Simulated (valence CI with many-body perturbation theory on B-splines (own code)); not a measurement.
**Which ion has this spectrum?**

A relativistic CI+MBPT calculation for an atom or ion with 42 electrons gives these levels (cm⁻¹):

| J | Parity | E | g |
| --- | --- | --- | --- |
| 4 | even | 0 | 1.21 |
| 2 | even | 37732 | 1.22 |
| 0 | even | 134771 |  |
| 3 | even | 703780 | 1.31 |
| 4 | even | 706606 | 1.19 |
| 1 | even | 727784 | 1.21 |
| 5 | even | 747524 | 1.13 |
| 6 | even | 750567 | 1.10 |
| 2 | even | 780186 | 1.01 |
| 3 | even | 788996 | 1.07 |
| 0 | even | 824763 |  |
| 1 | even | 855200 | 1.29 |
| 4 | even | 858754 | 1.05 |
| 3 | even | 863029 | 1.06 |

The energies are calculated, and their last digits are not significant.

Problem. Which is it?
A. Cf56+
B. Es57+
C. Rf62+
D. Md59+

Solution. D. Md59+, ground level (4d3/2^4 4d5/2^2) J=4.

Cost: the run behind this took 18 min of wall time on one thread of Intel Xeon at 2.3 GHz. The host was shared, so the time is rough.
